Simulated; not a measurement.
Values are calculated unless marked as measured or tabulated.
Isoelectronic series with 7 electrons, all held in the configuration [He] 2s2 2p3, which need not be the ground one along the series. Level of theory: Dirac Kohn-Sham, PBEsol, spin-unpolarised, spherical densities, finite nucleus; open shells fill j = l - 1/2 first; Fermi nuclear charge, rms radius of each element as measured or else 0.836 A^(1/3) + 0.57 fm (a radial shooting solver on a logarithmic mesh with Libxc functionals). Total energies (hartree) and mean radii <r> (bohr):

ion,E (hartree),2p3/2,2p1/2,2s1/2,1s1/2
Cs48+,-4880.5683,0.09525,0.08988,0.1075,0.02605
Nd53+,-5884.4875,0.08663,0.08075,0.09697,0.02358
Tb58+,-6999.5982,0.07938,0.07297,0.08799,0.02147
Yb63+,-8232.9965,0.07319,0.06624,0.08021,0.01963
Re68+,-9593.4155,0.06785,0.06034,0.07340,0.01801
Hg73+,-11091.1577,0.06319,0.05509,0.06736,0.01656
At78+,-12738.9678,0.05908,0.05036,0.06193,0.01527
Th83+,-14551.8670,0.05542,0.04607,0.05702,0.01408
Am88+,-16549.9492,0.05215,0.04212,0.05252,0.01300

Time and hardware: 9 timed runs behind this took 0.04 to 0.1 s of wall time each (median 0.08 s), on one thread (processor not recorded).
